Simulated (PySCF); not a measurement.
H$_{3}$P$_{2}$ (SMILES [PH]P), doublet, geometry from GFN2-xTB.

PySCF was given this input:
```python
from pyscf import gto, scf, dft, solvent

mol = gto.Mole()
mol.atom = '''
    P     0.913662   -0.423378    0.454129
    P    -0.840740    0.324072   -0.485073
    H     1.709964    0.586805   -0.097796
    H    -1.077500    1.407410    0.363085
    H    -1.726302   -0.504621    0.198861
'''
mol.basis = 'def2-svpd'
mol.charge = 0
mol.spin = 1
mol.verbose = 3
mol.build()

mf = dft.UKS(mol)
mf.xc = 'm062x'
mf = mf.PCM()
mf.with_solvent.method = 'IEF-PCM'
mf.with_solvent.eps = 7.4257
mf.kernel()
mf.analyze()
```

**Question.** What does this run give for the total energy, dipole moment, <S^2>?

**Answer.** 
| Item | Result |
|---|---|
| total energy | -684.2134 Eh |
| dipole moment | 1.03 D |
| <S^2> | 0.755 |

These values belong to the state on which the SCF converged, which isn't shown to be the lowest.

**Question.** Roughly what does it cost on one core?

**Answer.** roughly 11 core-seconds.
